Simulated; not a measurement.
# Abstraction of Cl: GeH2(CH3)Cl + Ga(CH3)Cl → GeH2(CH3) + Ga(CH3)Cl2

Species: GeH2(CH3)Cl, singlet; Ga(CH3)Cl, doublet; GeH2(CH3), doublet; Ga(CH3)Cl2, singlet. A radical takes Cl: the energy is the difference in strength between the Ge–Cl bond broken and the Ga–Cl bond made.

Shapes, held fixed at every level: PBE0-D4/def2-TZVP. Programs: an electronic-structure code. Electronic energies: no zero-point or thermal term.

(1) Estimate ΔE of this reaction.

Results:

(1) The highest level, CCSD(T)/def2-TZVPP, gives ΔE = -17.6 kJ/mol; the levels span -33.3 to -8.3. The column of differences is taken from that level and isn't an error. No measured value is set beside it here. Open shells run unrestricted unless RO is named. Relativity is left out for Ga, Ge unless named. Correlated rows may include outer-core shells of Ga, Ge, which these sets cover unevenly.

```
              level                    kind  ΔE (kJ/mol)  less CCSD(T)/def2-TZVPP
   SPW92/def2-TZVPP                     LDA         -8.3                     +9.3
BHLYP-D4/def2-TZVPP           global hybrid        -12.7                     +4.9
 PBE0-D4/def2-TZVPP           global hybrid        -12.0                     +5.6
 wB97M-V/def2-TZVPP  range-separated hybrid        -12.1                     +5.5
   CCSD(T)/def2-SVP   coupled cluster or CI        -33.3                    -15.7
    CCSD/def2-TZVPP   coupled cluster or CI        -18.1                     -0.5
 CCSD(T)/def2-TZVPP   coupled cluster or CI        -17.6                      0.0
```

Timing: 27 timed runs behind this (inputs of 6 to 8 atoms) needed 1.1 s to 1.8 min of wall time each (median 3.9 s), on 2 to 4 threads of Arm Neoverse V1 (where recorded). For example: PBE0-D4/def2-TZVPP single point (4 runs), 2.7 to 3.9 s each on 2 to 4 threads; PBE0-D4/def2-TZVP vibrational analysis (3 runs), 59 s to 1.7 min each on 2 threads. This isn't a like-for-like benchmark. Some hosts were shared, so the times are rough. The program was a development build.
